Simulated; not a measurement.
Program: an electronic-structure code. Geometries: PBE0-D4/def2-TZVP. ΔE: electronic, gas phase. CCSD(T)/CBS adds triple-zeta CCSD(T) − MP2 to the extrapolated MP2 energy (def2 sets, frozen cores). This one scheme is used for every species. Functionals use def2-TZVPP. HSE06 is defined as in plane-wave codes. One conformer a species, not always the lowest.

Consider the cleavage of the Si–Al bond: `[OH][Al]([OH])[SiH3]` + `N=C=O` → `O=C=N[SiH3]` + `[OH][AlH][OH]`.

**Question.** Is it downhill or uphill in electronic energy at CCSD(T)/CBS, and by how much? (An estimate is asked.)

**Answer.** The calculation gave: Downhill: ΔE = -77.5 kJ/mol.

**Question.** What do these levels give: LDA (SPW92), HSE06-D4, B2PLYP, revPBE, MP2/def2-TZVPP, HF/def2-QZVPP? (Best estimate.)

**Answer.** The program gave: LDA (SPW92) -58.3, HSE06-D4 -63.8, B2PLYP -83.0, revPBE -54.5, MP2/def2-TZVPP -88.1, HF/def2-QZVPP -106.5 kJ/mol.

Largest T1 diagnostic among the species: 0.018.

Leaving LDA and LC-ωPBE aside and taking each functional with its dispersion term where it has one, the values, not all of them listed here, spread over 34.2 kJ/mol, from BHLYP-D4 to PBE-D4. LDA lies −3.2 kJ/mol from PBE without D4. From r2SCAN to r2SCAN0 (25 % exact exchange), in def2-TZVPP and without D4, ΔE moves by −5.2 kJ/mol. In def2-TZVPP, CCSD(T) changes the Hartree–Fock value by +28.8 kJ/mol (the triples alone add +4.0 kJ/mol) and MP2 changes it by +16.8 kJ/mol.

Wall-clock times of runs on species here (4 to 9 atoms): PBE0-D4/def2-TZVPP single point (4 runs), 0.45 to 3.9 s each; LC-wPBE/def2-TZVPP single point (2 runs), 0.45 to 3.4 s each; PBE0-D4/def2-TZVP relaxation (4 runs), 2.6 to 23 s each; PBE0-D4/def2-TZVP vibrational analysis (4 runs), 11 s to 2.3 min each. They ran on 2 to 4 threads of Arm Neoverse V1 or Intel Xeon 6975P-C (where recorded). Some hosts were shared, so the times are rough. The program was a development build.
